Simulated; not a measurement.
Values are calculated unless marked as measured or tabulated.
Correlation energies from several functionals, in hartree. Species: Sb3+ [Kr] 4d10 5s2; Lu+ [Xe] 4f14 6s2; Bi [Hg] 6p3. Code: a radial shooting solver on a logarithmic mesh with Libxc functionals. Model: non-relativistic Kohn-Sham, LDA (Slater exchange, Perdew-Wang correlation), spin-polarised, spherical densities, point nucleus. Every spin shell is full or empty, so the densities are truly spherical. Functionals are evaluated on that one density, not self-consistently.

\begin{tabular}{lrrr}
functional & Sb3+ & Lu+ & Bi \\ \hline
PW92 & -4.7273 & -7.1835 & -8.6279 \\
VWN5 & -4.7480 & -7.2134 & -8.6632 \\
PZ & -4.7261 & -7.1877 & -8.6341 \\
Chachiyo & -4.6671 & -7.1019 & -8.5334 \\
PBE & -2.6214 & -4.1648 & -5.0904 \\
PBEsol & -2.9667 & -4.6782 & -5.6969 \\
LYP & -2.4956 & -3.7673 & -4.4773 \\
AM05 & -4.4062 & -6.7482 & -8.1364 \\
SCAN & -2.6193 & -4.2356 & -5.1244 \\
r2SCAN & -2.6348 & -4.2540 & -5.1422 \\
B95 & -3.2233 & -5.1759 & -6.3092 \\
\end{tabular}

Run times: 3 timed runs behind this needed 0.3 to 0.43 s of wall time each, on one thread (processor not recorded).
